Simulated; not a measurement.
```yaml
crystal:
  periodic: [false, false, false]
  atoms:
    - {symbol: F, position_ang: [-1.471061, -0.750350, 0.848565]}
    - {symbol: C, position_ang: [-0.300514, 0.011793, 0.858122]}
    - {symbol: C, position_ang: [-0.411574, 1.028021, -0.053937]}
    - {symbol: Sn, position_ang: [0.874306, -0.537339, -1.405906]}
    - {symbol: H, position_ang: [0.182200, -0.283373, 1.196960]}
    - {symbol: H, position_ang: [-1.158740, 0.909348, -0.712505]}
    - {symbol: H, position_ang: [0.356105, 1.392666, 0.158711]}
    - {symbol: H, position_ang: [0.176012, -1.872181, -0.708263]}
    - {symbol: H, position_ang: [2.102367, -0.319022, -0.233899]}
basis:
  gaussian: {orbitals: def2-mTZVPP}
magnetization: {spin_polarized: true, initial_magnetization: 2}
hamiltonian: {xc: {name: B2PLYP}}
scf: {lower_state_search: off}
relax: {f_tol: 0.0001, max_steps: 1}
```

```sh
$ dft run in.yaml --threads 4 --pin off --events-out ev --progress --plain --max-ram 10444MiB
```

Shortened log:

```
Functional definition: B2PLYP
1333 factors; integrals over basis functions are off by at most 2.5e-4 eV
mean field evaluation 1: about -10666.1046 eV, gradient 3.5e1 eV
mean field evaluation 2: about -10666.2613 eV, gradient 3.5e1 eV
mean field evaluation 4: about -10672.5773 eV, gradient 6.8e0 eV
mean field evaluation 8: about -10673.1423 eV, gradient 6.3e-1 eV
mean field evaluation 16: about -10673.1809 eV, gradient 1.5e-2 eV
mean field -10673.18088004 eV, -392.2321627998 hartree, gradient 4.6e-6 eV, S^2 2.060691; 0 other end points of the search recorded, 0 dependent functions left out
7 core orbitals not correlated: weight in the atoms' cores, before any rotation towards them, 1.000 or more for the frozen orbitals, at most 0.000 for the correlated occupied ones
reference -10673.18104232 eV, -392.2321687634 hartree; 18, 16 occupied and 98, 100 virtual orbitals, 1333 factors
second order -21.02469739 eV of doubles, -0.00000000 eV of singles
mean field evaluation 32: about -10673.1809 eV, gradient 4.6e-6 eV
relax step   1: F+E_penalty+E_count = -10678.85754834 eV  Δ(F+E_penalty+E_count) = +0.000e0 eV  max|allowed force component| = 4.893e1 eV/Å  Δτ_max = 0.0000 Å  (41 SCF iters, accepted)
Error: geometry relaxation did not converge after 1 steps: max|allowed force component| = 4.89e1 eV/Å (threshold 1.0e-4). Raise `relax.max_steps` over both its present limit and 1, loosen `relax.f_tol`, or start from a geometry closer to equilibrium. Where this run's directory can be resumed (`checkpoint.write`), a resume goes on for up to `relax.max_steps` more
```

(1) Something in this input is off. What?

## Answers

(1) The relaxation is allowed too few steps for its threshold. The run did not converge.

The run that failed lasted 8.5 s of wall time on 4 threads of Arm Neoverse V2. The host was shared, so the time is rough. The program was a development build.
